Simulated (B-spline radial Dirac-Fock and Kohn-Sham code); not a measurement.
# Auger parameter of fermium: the L3 level and its strongest L3-MM line

These are calculated numbers from a B-spline atomic structure program; the model is Dirac-Fock energy differences between relaxed states, corrected for Breit and QED terms. The modified Auger parameter α′ is the binding energy plus the kinetic energy of the Auger electron; it does not depend on the energy zero. For free ions it tends to fall with charge, since less charge screens the final holes.

| species | configuration | binding 2p3/2 (eV) | Auger line | kinetic (eV) | α′ (eV) |
| --- | --- | --- | --- | --- | --- |
| Fm | [Rn] 5f12 7s2 | 20870.4 | M3M3 J=2 | 9946.9 | 30817.3 |
| Fm | [Rn] 5f12 6d1 7s1 | 20869.4 | M3M3 J=2 | 9948.8 | 30818.2 |
| Fm | [Rn] 5f13 7s1 | 20863.1 | M3M3 J=2 | 9956.3 | 30819.4 |
| Fm | [Rn] 5f14 | 20857.3 | M3M3 J=2 | 9964.9 | 30822.2 |
| Fm⁺ | [Rn] 5f12 7s1 | 20877.7 | M3M3 J=2 | 9938.4 | 30816.1 |
| Fm²⁺ | [Rn] 5f12 | 20886.0 | M3M3 J=2 | 9929.0 | 30815.0 |
| Fm²⁺ (Watson 2.2 Å) | [Rn] 5f12 | 20872.9 | M3M3 J=2 | 9942.1 | 30815.1 |
| Fm²⁺ (Watson 2.4 Å) | [Rn] 5f12 | 20874.0 | M3M3 J=2 | 9941.0 | 30815.0 |
| Fm³⁺ | [Rn] 5f11 | 20903.9 | M3M3 J=2 | 9908.4 | 30812.2 |
| Fm³⁺ | [Rn] 5f9 6d2 | 20917.8 | M3M3 J=2 | 9891.1 | 30808.9 |
| Fm³⁺ (Watson 2.2 Å) | [Rn] 5f11 | 20884.2 | M3M3 J=2 | 9928.0 | 30812.2 |
| Fm³⁺ (Watson 2.4 Å) | [Rn] 5f11 | 20885.9 | M3M3 J=2 | 9926.4 | 30812.2 |
| Fm⁴⁺ | [Rn] 5f10 | 20923.4 | M3M3 J=2 | 9886.2 | 30809.6 |
| Fm⁵⁺ | [Rn] 5f9 | 20944.5 | M3M3 J=2 | 9862.6 | 30807.0 |
| Fm⁶⁺ | [Rn] 5f8 | 20966.9 | M3M3 J=2 | 9837.7 | 30804.5 |
| Fm⁷⁺ | [Rn] 5f7 | 20990.6 | M3M3 J=2 | 9811.5 | 30802.1 |

Time and hardware: 4 of the runs behind this needed 61 s to 1.8 min of wall time each, on one thread of Arm Neoverse N1 or Arm Neoverse V1. The hosts were shared with other jobs.
